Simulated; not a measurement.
Steps of a relaxation of `C=[N][GeH]1[CH2][O]1` with RKS PBE0-D4/def2-TZVP.

```sh
$ dft run in.yaml --threads 4 --pin off --events-out ev --progress --plain --max-ram 10444MiB
```

```yaml
crystal:
  periodic: [false, false, false]
  atoms:
    - {symbol: C, position_ang: [-1.574667, 0.877143, -0.829060]}
    - {symbol: N, position_ang: [-1.661401, -0.155965, -0.078454]}
    - {symbol: Ge, position_ang: [-0.074744, -1.027834, 0.377385]}
    - {symbol: C, position_ang: [1.532618, -0.044256, 0.802882]}
    - {symbol: O, position_ang: [1.382763, -0.308972, -0.582196]}
    - {symbol: H, position_ang: [-2.506673, 1.424199, -1.101316]}
    - {symbol: H, position_ang: [-0.622501, 1.282154, -1.252480]}
    - {symbol: H, position_ang: [-0.167496, -2.554192, 0.219195]}
    - {symbol: H, position_ang: [1.402660, 1.012719, 1.125176]}
    - {symbol: H, position_ang: [2.372443, -0.555996, 1.321869]}
basis:
  gaussian: {orbitals: def2-TZVP}
hamiltonian: {xc: pbe0, dispersion: d4}
relax: {f_tol: 0.005, max_steps: 150}
```

Positions (Å) and forces (eV/Å) along the path, 11 of 11 steps:

```xyz
10
step=1 energy=-62197.5694 eV
C    -1.575    0.877   -0.829   -0.003   -0.464    0.315
N    -1.661   -0.156   -0.078    0.370    0.811   -0.578
Ge   -0.075   -1.028    0.377    0.499    0.459   -0.457
C     1.533   -0.044    0.803   -0.087    0.011    0.301
O     1.383   -0.309   -0.582   -0.377   -0.172    0.579
H    -2.507    1.424   -1.101    0.496   -0.335    0.174
H    -0.623    1.282   -1.252   -0.526   -0.256    0.255
H    -0.167   -2.554    0.219    0.001    0.252    0.041
H     1.403    1.013    1.125    0.093   -0.587   -0.258
H     2.372   -0.556    1.322   -0.466    0.282   -0.373
10
step=2 energy=-62197.6288 eV
C    -1.565    0.868   -0.823   -0.044   -0.005    0.018
N    -1.652   -0.148   -0.073    0.201    0.083   -0.070
Ge   -0.072   -1.015    0.362    0.357    0.288   -0.271
C     1.517   -0.045    0.808   -0.042    0.008    0.237
O     1.382   -0.306   -0.575   -0.321   -0.166    0.134
H    -2.486    1.408   -1.091    0.137   -0.073    0.039
H    -0.624    1.262   -1.243   -0.151   -0.068    0.054
H    -0.170   -2.529    0.212   -0.004    0.038    0.035
H     1.403    1.004    1.111    0.012   -0.182   -0.070
H     2.350   -0.550    1.313   -0.144    0.077   -0.107
10
step=3 energy=-62197.6419 eV
C    -1.565    0.873   -0.822   -0.035   -0.062   -0.141
N    -1.634   -0.138   -0.071    0.056   -0.015    0.123
Ge   -0.057   -1.007    0.343    0.007    0.009   -0.109
C     1.513   -0.050    0.818   -0.045    0.031    0.271
O     1.379   -0.303   -0.568   -0.014   -0.051   -0.206
H    -2.486    1.412   -1.067   -0.021    0.041    0.011
H    -0.643    1.246   -1.288    0.014    0.041    0.048
H    -0.161   -2.519    0.219   -0.019   -0.019    0.019
H     1.399    0.992    1.123    0.017    0.041   -0.014
H     2.339   -0.557    1.315    0.039   -0.016   -0.001
10
step=4 energy=-62197.6252 eV rejected
C    -1.574    0.849   -0.859    0.113    0.457    0.556
N    -1.623   -0.136   -0.072   -0.080   -0.173   -0.134
Ge   -0.048   -1.005    0.325   -0.155   -0.134    0.038
C     1.509   -0.052    0.823   -0.022    0.037    0.242
O     1.386   -0.313   -0.567    0.144    0.022   -0.348
H    -2.490    1.421   -1.043   -0.073   -0.112   -0.204
H    -0.648    1.270   -1.275   -0.025   -0.145   -0.221
H    -0.162   -2.518    0.235   -0.018   -0.022    0.005
H     1.400    0.990    1.114    0.010    0.123    0.019
H     2.332   -0.558    1.322    0.105   -0.053    0.048
10
step=5 energy=-62197.6460 eV
C    -1.571    0.875   -0.825   -0.023   -0.021   -0.072
N    -1.623   -0.125   -0.056   -0.008   -0.064    0.008
Ge   -0.049   -1.007    0.325    0.050    0.039   -0.023
C     1.512   -0.053    0.828   -0.041   -0.040    0.056
O     1.395   -0.308   -0.570   -0.033   -0.029   -0.065
H    -2.498    1.405   -1.067   -0.016    0.042    0.035
H    -0.656    1.255   -1.298    0.021    0.009    0.001
H    -0.164   -2.521    0.220   -0.025    0.012    0.008
H     1.402    0.991    1.119    0.016    0.053    0.028
H     2.334   -0.563    1.326    0.058   -0.001    0.023
10
step=6 energy=-62197.6476 eV
C    -1.577    0.871   -0.834   -0.009    0.025    0.021
N    -1.621   -0.125   -0.060   -0.011   -0.018   -0.010
Ge   -0.044   -1.003    0.318    0.023    0.003   -0.012
C     1.515   -0.055    0.837   -0.042   -0.028   -0.033
O     1.401   -0.306   -0.568    0.005   -0.002    0.004
H    -2.504    1.412   -1.053   -0.003   -0.004   -0.004
H    -0.667    1.250   -1.317    0.005   -0.008   -0.010
H    -0.168   -2.516    0.222   -0.012    0.003    0.006
H     1.410    0.990    1.127    0.013    0.031    0.020
H     2.338   -0.568    1.332    0.031   -0.002    0.018
10
step=7 energy=-62197.6478 eV
C    -1.580    0.871   -0.836   -0.008    0.010    0.014
N    -1.620   -0.125   -0.061   -0.001    0.001   -0.010
Ge   -0.042   -1.001    0.315    0.011   -0.001   -0.001
C     1.516   -0.056    0.839   -0.026   -0.014   -0.027
O     1.405   -0.306   -0.567    0.006    0.000    0.003
H    -2.508    1.412   -1.052    0.002   -0.007   -0.003
H    -0.671    1.250   -1.323    0.000   -0.003   -0.003
H    -0.170   -2.515    0.223   -0.005    0.002    0.003
H     1.414    0.990    1.130    0.009    0.013    0.012
H     2.340   -0.570    1.334    0.013    0.000    0.011
10
step=8 energy=-62197.6479 eV
C    -1.582    0.872   -0.836   -0.005   -0.004    0.002
N    -1.620   -0.125   -0.063    0.007    0.007   -0.006
Ge   -0.041   -1.000    0.313   -0.001   -0.001    0.003
C     1.517   -0.057    0.840   -0.007   -0.001   -0.008
O     1.408   -0.306   -0.567    0.002   -0.001    0.000
H    -2.512    1.410   -1.052    0.004   -0.003    0.001
H    -0.674    1.252   -1.324   -0.003    0.001    0.002
H    -0.172   -2.514    0.224    0.000    0.001    0.000
H     1.418    0.989    1.132    0.003   -0.001    0.003
H     2.341   -0.571    1.336    0.000    0.001    0.003
10
step=9 energy=-62197.6479 eV
C    -1.583    0.872   -0.836   -0.003   -0.004    0.001
N    -1.620   -0.126   -0.064    0.006    0.004   -0.004
Ge   -0.040   -1.000    0.313   -0.004    0.000    0.002
C     1.518   -0.057    0.840    0.000    0.002   -0.001
O     1.409   -0.307   -0.567    0.000   -0.001    0.000
H    -2.513    1.409   -1.053    0.002   -0.001    0.001
H    -0.675    1.253   -1.324   -0.002    0.001    0.002
H    -0.173   -2.513    0.224    0.000    0.000    0.000
H     1.419    0.989    1.131    0.001   -0.002    0.000
H     2.341   -0.572    1.337   -0.002    0.000    0.000
10
step=10 energy=-62197.6479 eV rejected
C    -1.584    0.873   -0.837    0.005    0.000   -0.001
N    -1.619   -0.126   -0.066    0.000   -0.004    0.003
Ge   -0.040   -1.000    0.313    0.015    0.011    0.002
C     1.519   -0.058    0.840   -0.016   -0.007   -0.008
O     1.410   -0.308   -0.567   -0.003   -0.001    0.007
H    -2.515    1.409   -1.053    0.000   -0.001    0.001
H    -0.676    1.257   -1.322   -0.001    0.000    0.000
H    -0.172   -2.514    0.227   -0.003    0.001   -0.003
H     1.420    0.989    1.131    0.002    0.002   -0.002
H     2.340   -0.572    1.338    0.002   -0.001    0.001
10
step=11 energy=-62197.6479 eV
C    -1.583    0.872   -0.836    0.000   -0.001    0.001
N    -1.619   -0.126   -0.065    0.002    0.000   -0.001
Ge   -0.040   -1.000    0.313   -0.001    0.001    0.000
C     1.518   -0.057    0.840    0.000    0.000    0.000
O     1.409   -0.308   -0.567    0.000    0.000    0.000
H    -2.514    1.409   -1.053    0.000    0.000    0.000
H    -0.676    1.255   -1.323   -0.001    0.001    0.000
H    -0.173   -2.513    0.225    0.000    0.000    0.000
H     1.420    0.989    1.131    0.000   -0.001    0.000
H     2.340   -0.572    1.337    0.000    0.000    0.000
```

It took 28 s on 4 threads of an Intel Xeon Platinum 8488C on a shared host, with 0.59 GiB of host memory at the peak.
